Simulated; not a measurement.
# Ligand redistribution between two centres

Start structure (BSiH5Cl2O, singlet), relaxed at PBE0-D4/def2-TZVP:

| atom | x (Å) | y (Å) | z (Å) |
| --- | --- | --- | --- |
| B1 | -1.4377 | -0.5822 | -1.1917 |
| O2 | -0.6444 | -1.5402 | -0.6881 |
| Cl3 | -0.9407 | 0.3832 | -2.5774 |
| Cl4 | -2.9902 | -0.3012 | -0.4472 |
| Si5 | 1.1608 | 0.7320 | 1.2164 |
| H6 | -0.1263 | 1.3112 | 0.7563 |
| H7 | 1.8742 | 0.1420 | 0.0526 |
| H8 | 2.0037 | 1.8024 | 1.8060 |
| H9 | 0.9068 | -0.3238 | 2.2264 |
| H10 | 0.1939 | -1.6234 | -1.1533 |

The step: BHCl₂O ([OH][B]([Cl])[Cl]) + SiH₄ → BHCl₂ ([Cl][BH][Cl]) + SiH₄O ([OH][SiH3]) (still joined by a long B–O bond); bonds formed: B1–H6, O2–Si5; bonds broken: Si5–H6; bonds weakened to dative contacts: B1–O2. Program: an electronic-structure code. Basis: def2-TZVPP and def2-QZVPP. Cores are frozen in the correlated methods. Extrapolation: Hartree–Fock as exp(−7.88 √X), correlation as X^−2.97. Energies below are by CCSD(T) at an estimated basis limit (MP2 extrapolated from triple and quadruple zeta, plus CCSD(T) − MP2 in triple zeta).

**Question.** What are the electronic barrier and the energy of the step, from the start structure to the end structure? (To be estimated.)

**Answer.** By the calculation: Barrier 1.018 eV; step energy 0.120 eV (uphill); reverse barrier, their difference, 0.897 eV. Barrier and step energy count from the start structure, the reverse barrier from the end structure.

The saddle point: One imaginary mode of 248i cm⁻¹.
```json
{"pair": "B1–H6", "start (Å)": "3.02", "saddle (Å)": "1.33", "end (Å)": "1.20"}
{"pair": "O2–Si5", "start (Å)": "3.47", "saddle (Å)": "2.01", "end (Å)": "1.72"}
{"pair": "B1–O2", "start (Å)": "1.34", "saddle (Å)": "1.47", "end (Å)": "1.61"}
{"pair": "Si5–H6", "start (Å)": "1.48", "saddle (Å)": "1.67", "end (Å)": "2.68"}
```

Zero-point energy (harmonic, PBE0-D4): ZPE is 1.461 eV at the start and 1.537 eV at the saddle, so the barrier goes from 1.018 to 1.094 eV.

T1 diagnostic: at most 0.012.

Ligand swaps between two centres remove the fluorinated layer in thermal atomic layer etching, and scramble precursors in the gas phase.

Labels in which every atom is bracketed show which atoms are joined, not bond orders.

For scale, one of the runs: CCSD(T)/def2-TZVPP, 258 basis functions, launched by `dft run in.yaml --threads 8 --pin off --events-out ev --progress --plain --max-ram 19148MiB`. The run took 20 s on 8 CPU threads of an Intel Xeon 6975P-C (shared host), with 6.3 GiB of host memory at its peak.
